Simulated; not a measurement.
Reactions of `C=N[SiH](O)F`.

Program: an electronic-structure code. Geometries: PBE0-D4/def2-TZVP. ΔE: electronic, gas phase. CCSD(T)/CBS adds triple-zeta CCSD(T) − MP2 to the extrapolated MP2 energy (def2 sets, frozen cores). This one scheme is used for every species. DFT in def2-TZVPP. For Br, Ga, Ge outer-core shells are correlated without core-valence functions, which leaves a few kJ/mol of doubt a bond. Scalar relativity is left out up to krypton. One conformer a species, not always the lowest.

| reaction | CCSD(T)/CBS(def2) (kcal/mol) |
| --- | --- |
| `C=N[SiH](O)F` + `C[SiH](N)O` → `C[Si@H](O)N[Si@@H](O)F` + `C=N` | -9.2 |
| `C=N[SiH](O)F` + `CC(N)=O` → `C=N[SiH](N)O` + `CC(=O)F` | ? |
| `C=N[SiH](O)F` + `O[BH][GaH2]` → `C=N[SiH](O)[GaH2]` + `OBF` | -3.9 |
| `C=N[SiH](O)F` + `BC(=C)C` → `B[SiH](O)F` + `C=NC(=C)C` | 32.3 |
| `C=N[SiH](O)F` + `CN[SiH2]O` → `CN([SiH2]O)[SiH](O)F` + `C=N` | -6.6 |
| `C=N[SiH](O)F` + `CO[SiH](F)S` → `C=N[SiH](F)F` + `CO[SiH](O)S` | ? |
| `C=N[SiH](O)F` + `[NH2][GeH3]` → `O[SiH](F)[NH][GeH3]` + `C=N` | ? |
| `C=N[SiH](O)F` + `C=C([SiH3])Br` → `C=N[SiH](O)Br` + `C=C(F)[SiH3]` | 21.1 |
| `C=N[SiH](O)F` + H–F → `O[SiH](F)F` + `C=N` | -25.5 |
| `C=N[SiH](O)F` + `C[NH][GeH3]` → `C[N]([GeH3])[SiH](O)F` + `C=N` | -8.4 |

Question: Fill in the missing values. (Best estimate.)

Answer: the program gave: `C=N[SiH](O)F` + `CC(N)=O` → `C=N[SiH](N)O` + `CC(=O)F`: +26.9 kcal/mol; `C=N[SiH](O)F` + `CO[SiH](F)S` → `C=N[SiH](F)F` + `CO[SiH](O)S`: -0.2 kcal/mol; `C=N[SiH](O)F` + `[NH2][GeH3]` → `O[SiH](F)[NH][GeH3]` + `C=N`: -8.2 kcal/mol.

Largest T1 diagnostic: 0.014, for `O[BH][GaH2]`.

Wall-clock times of runs on species here (2 to 15 atoms): PBE0-D4/def2-TZVPP single point (27 runs), 0.15 to 12 s each on 2 to 4 threads, plus one NVIDIA H100 GPU for 3 of the runs; PBE0-D4/def2-TZVP vibrational analysis (19 runs), 1.2 s to 5.1 min each on 2 to 4 threads, plus one NVIDIA H100 GPU for 2 of the runs. They ran on various AMD EPYC, Arm Neoverse and Intel Xeon processors (where recorded). Some hosts and some GPUs were shared, and the program was a development build.
